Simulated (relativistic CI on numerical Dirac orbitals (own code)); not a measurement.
# Slater and spin-orbit integrals, Pa LXXI

Computed by Dirac-Coulomb-Breit CI, separate exchange-only KLI orbitals for each configuration, model QED (radiative potential, 1s self-energy scaled to tabulated hydrogen-like ionisation energies), unscaled Slater integrals (own radial code, finite nucleus).

Slater integrals F^k, G^k are unscaled and averaged over j, outside the closed core [Ne]; ζ comes from projecting the Hamiltonian with its Breit term on Σ l·s of the shell.

- 3s2 3p6 3d3: F^2(3d,3d) = 788440, F^4(3d,3d) = 509850, ζ(3d) = 633210 cm⁻¹; <r>(3d) = 0.1298, <r^2>(3d) = 0.0195 (bohr units).
- 3s2 3p5 3d4: ζ(3p) = 5.0058e+06, F^2(3d,3d) = 787700, F^4(3d,3d) = 509350, F^2(3p,3d) = 680100, G^1(3p,3d) = 716840, G^3(3p,3d) = 479700, ζ(3d) = 629560 cm⁻¹; <r>(3p) = 0.1438, <r^2>(3p) = 0.0241, <r>(3d) = 0.1299, <r^2>(3d) = 0.01953 (bohr units).
- 3s 3p6 3d4: F^2(3d,3d) = 787510, F^4(3d,3d) = 509220, G^2(3s,3d) = 574570, ζ(3d) = 631890 cm⁻¹; <r>(3s) = 0.1429, <r^2>(3s) = 0.02347, <r>(3d) = 0.13, <r^2>(3d) = 0.01954 (bohr units).

(1) Give the Racah parameters of the d shell in 3s2 3p6 3d3.

Averages of the first 10 configurations, taken without configuration mixing, which lowers the lowest level and can move excited configurations by several eV; other configurations of the list can lie among them:

```csv
Configuration,Parity,States,Average energy above the lowest level (eV)
3s2 3p6 3d3,even,120,358.8
3s2 3p5 3d4,odd,1260,1182.5
3s 3p6 3d4,even,420,2121.0
3s2 3p6 3d2 4s,even,90,3538.8
3s2 3p6 3d2 4p,odd,270,3900.5
3s2 3p6 3d2 4d,even,450,4230.8
3s2 3p5 3d3 4s,odd,1440,4349.6
3s2 3p6 3d2 4f,odd,630,4429.9
3s2 3p5 3d3 4p,even,4320,4711.7
3s 3p6 3d3 4s,even,480,5292.7
```

Answers

(1) B = F²/49 − 5F⁴/441 = 10310 cm⁻¹ and C = 35F⁴/441 = 40464 cm⁻¹.

The run behind this needed 0.98 s (wall time) on one thread of Intel Xeon 6975P-C (Granite Rapids). The host was shared with other jobs.
